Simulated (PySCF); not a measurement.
Geometries of 2 isomers of C4H7BO, from PySCF, PBE0-D3(BJ)/def2-SVP geometry optimisation, gas phase. One conformer each, no zero-point energy, no frequencies.

Task: Which isomer lies lower at this level?
A.
```xyz
13
angstrom
C      0.336    2.440    0.273
C     -0.090    1.312    0.102
B     -0.679   -0.104   -0.115
C     -2.230   -0.315   -0.228
O      0.132   -1.181   -0.204
C      1.532   -1.147   -0.106
H      0.710    3.437    0.424
H     -2.494   -1.367   -0.405
H     -2.648    0.304   -1.039
H     -2.725    0.026    0.696
H      1.912   -0.125    0.047
H      1.969   -1.560   -1.029
H      1.850   -1.780    0.737
```
B.
```xyz
13
angstrom
B     -1.239   -1.095   -0.825
C     -0.859    0.306   -0.295
C     -1.769    1.299   -0.408
O      0.257    0.581    0.443
C      1.354   -0.204    0.343
C      2.392   -0.069    1.168
H     -2.197   -1.172   -1.553
H     -0.648   -2.097   -0.506
H     -2.685    1.131   -0.975
H     -1.620    2.267    0.080
H      1.339   -0.939   -0.469
H      3.271   -0.700    1.035
H      2.381    0.668    1.973
```

Result: A. That is `CB(OC)C#C`, 46.4 kcal/mol below the other.

```
    SMILES                    atoms numbered as above      E (Eh)  relative (kcal/mol)  relative (kJ/mol)  dipole (D)
 C#CB(C)OC     [CH:1]#[C:2][B:3]([CH3:4])[O:5][CH3:6]  -256.21068                  0.0                0.0        1.41
BC(=C)OC=C  [BH2:1][C:2](=[CH2:3])[O:4][CH:5]=[CH2:6]  -256.13672                 46.4              194.2        0.73
```

As drawn, the lower has a C≡C bond and a B–O bond, which the higher lacks; the higher has a C=C bond outside aromatic rings, which the lower lacks.

Of two timed runs behind this (PBE0-D3(BJ)/def2-SVP geometry optimisation; inputs of 13 atoms), the shorter needed 26 s of wall time and the longer 50 s, on one thread of Arm Neoverse V1 or Intel Xeon Platinum 8559C. The hosts were shared with other jobs, which can slow a run.
